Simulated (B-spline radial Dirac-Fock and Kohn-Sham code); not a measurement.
**The free lawrencium atom: differential elastic cross section for positrons at 41.2 keV**

The computed values come from a radial atomic solver: relativistic (Dirac) partial waves in the static field of the Dirac-Fock atom, without polarisation or absorption potentials.

The run's input, task.json:

```json
{"items": [{
  "Z": 103,
  "q": 0,
  "cfg": [[1, 0, 2], [2, 0, 2], [2, 1, 6], [3, 0, 2], [3, 1, 6], [3, 2, 10], [4, 0, 2], [4, 1, 6], [4, 2, 10], [4, 3, 14], [5, 0, 2], [5, 1, 6], [5, 2, 10], [5, 3, 14], [6, 0, 2], [6, 1, 6], [7, 0, 2], [7, 1, 1]],
  "A": 266,
  "rrms": 5.9465,
  "do": "elastic",
  "energies": [[41200.0, 1]],
  "theta": [5, 10, 15, 20, 25, 30, 35, 40, 45, 50, 55, 60, 65, 70, 75, 80, 85, 90, 95, 100, 105, 110, 115, 120, 125, 130, 135, 140, 145, 150, 155, 160, 165, 170, 175]
}]}
```

Launch: `python xray2_run.py task.json out`

```csv
θ (°),dσ/dΩ (a₀²/sr),Sherman function
5,8.44,0.000
10,0.990,0.001
15,0.265,0.001
20,0.104,0.001
25,0.0504,0.002
30,0.0274,0.002
35,0.0162,0.003
40,0.0102,0.003
45,0.00679,0.004
50,0.00473,0.004
55,0.00342,0.005
60,0.00255,0.005
65,0.00195,0.005
70,0.00153,0.006
75,0.00122,0.006
80,0.000998,0.006
85,0.000827,0.006
90,0.000696,0.006
95,0.000593,0.006
100,0.000513,0.006
105,0.000448,0.006
110,0.000396,0.006
115,0.000354,0.006
120,0.000319,0.005
125,0.000291,0.005
130,0.000268,0.005
135,0.000248,0.004
140,0.000232,0.004
145,0.000219,0.004
150,0.000209,0.003
155,0.000200,0.003
160,0.000193,0.002
165,0.000188,0.002
170,0.000185,0.001
175,0.000183,0.001
```

The total elastic cross section is 1.81 a₀², the first transport cross section 0.0180 a₀² and the second, weighted with (3/2) sin²θ, 0.0416 a₀². The mean deflection is ⟨1 − cos θ⟩ = 0.00998, and 0.12 % of the collisions scatter beyond 90°.
